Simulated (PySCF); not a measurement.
Several orderings of computed values.

Each SMILES stands for a single optimised conformer of the isolated species, non-relativistic unless stated; the electronic structure was computed with PySCF and density fitting.

Dipoles, sizes and rotational constants follow the conformer. The torsions of the flexible species, by atom-mapped SMILES:
- `[CH3:1][NH:2][CH:3]=[O:4]`: C1–N2–C3–O4 0°
- `[CH3:1][O:2]/[CH:3]=[C:4](/[CH3:5])[C:6](=[O:7])[Cl:8]`: C1–O2–C3–C4 176°, C3–C4–C6–O7 0°
- `[O:1]=[C:2]([OH:3])[c:4]1[n:5][cH:6][n:7][c:8]([Cl:9])[n:10]1`: O1–C2–C4–N5 0°, H–O3–C2–O1 0°

Problem. Rank by lowest singlet excitation, highest first (TDDFT wB97X-D/def2-SVPD at GFN2-xTB geometries).
A. `C[Si+](C)C`
B. `C#Cc1csnn1`
C. `CO/C=C(/C)C(=O)Cl`
D. `Fc1cccc2nn[nH]c12`
E. `CNC=O`

Solution. E (5.90 eV), A (5.45 eV), D (5.12 eV), C (4.50 eV), B (4.12 eV).

Problem. By how much do the two ends of that ranking differ?

Solution. By 1.78 eV, between `CNC=O` and `C#Cc1csnn1`.

Problem. Rank by lowest triplet excitation (Tamm–Dancoff), highest first (TDA wB97X-D/def2-SVPD at GFN2-xTB geometries).
A. `CNC=O`
B. `C[Si+](C)C`
C. `CO/C=C(/C)C(=O)Cl`
D. `Clc1nc(C(=O)O)ncn1`
E. `C#Cc1csnn1`

Solution. A (5.43 eV), B (5.07 eV), D (3.72 eV), E (3.43 eV), C (3.19 eV).

Problem. Rank by HOMO–LUMO gap, highest first (wB97X-D/def2-SVPD at GFN2-xTB geometries).
A. `C#Cc1csnn1`
B. `CNC=O`
C. `C[Si+](C)C`
D. `Fc1ccc2cnnn2c1`

Solution. B (11.66 eV), C (10.69 eV), A (9.12 eV), D (8.45 eV).

Problem. Rank by static isotropic polarisability, lowest first (wB97X-D/def2-SVPD at GFN2-xTB geometries).
A. `CO/C=C(/C)C(=O)Cl`
B. `CNC=O`
C. `C#Cc1csnn1`
D. `O=C(O)C1=NC=NC(Cl)=N1`
E. `C[Si+](C)C`

Solution. B (38.0 au), E (56.4 au), C (77.0 au), D (84.6 au), A (87.5 au).

Problem. By how much do the two ends of that ranking differ?

Solution. By 49.5 au, between `CO/C=C(/C)C(=O)Cl` and `CNC=O`.

Problem. Rank by smallest rotational constant, highest first (GFN2-xTB).
A. `CO/C=C(/C)C(=O)Cl`
B. `c12c(F)cccc2nn[nH]1`
C. `C#Cc1csnn1`
D. `O=C(O)c1ncnc(Cl)n1`
E. `Fc1ccc2cnnn2c1`
F. `CNC=O`
G. `C[Si+](C)C`

Solution. F (4.919 GHz), G (2.823 GHz), C (1.292 GHz), B (0.906 GHz), E (0.836 GHz), A (0.770 GHz), D (0.585 GHz).

Problem. Give the two extremes of that set in cm⁻¹.

Solution. `O=C(O)c1ncnc(Cl)n1`: 0.0195 cm⁻¹; `CNC=O`: 0.1641 cm⁻¹.

Problem. Rank by electronic spatial extent ⟨r²⟩ about the centre of nuclear charge, highest first (wB97X-D/def2-SVPD at GFN2-xTB geometries).
A. `Fc1cccc2nn[nH]c12`
B. `O=C(O)c1ncnc(Cl)n1`
C. `C#CC1=CSN=N1`
D. `c1(ccc2n(c1)nnc2)F`
E. `CO/C=C(/C)C(=O)Cl`
F. `CNC=O`
G. `C[Si+](C)C`

Solution. B (1709 bohr²), E (1418 bohr²), D (1251 bohr²), A (1174 bohr²), C (839 bohr²), G (482 bohr²), F (277 bohr²).

Problem. By how much do the two ends of that ranking differ?

Solution. By 1432 bohr², between `O=C(O)c1ncnc(Cl)n1` and `CNC=O`.

Cost: 7 timed runs behind this (TDDFT wB97X-D/def2-SVPD; inputs of 9 to 15 atoms) took 9.1 s to 2.5 min of wall time each (median 52 s), on one thread of various Arm Neoverse and Intel Xeon processors (where recorded). Some hosts were shared with other jobs, which can slow a run.
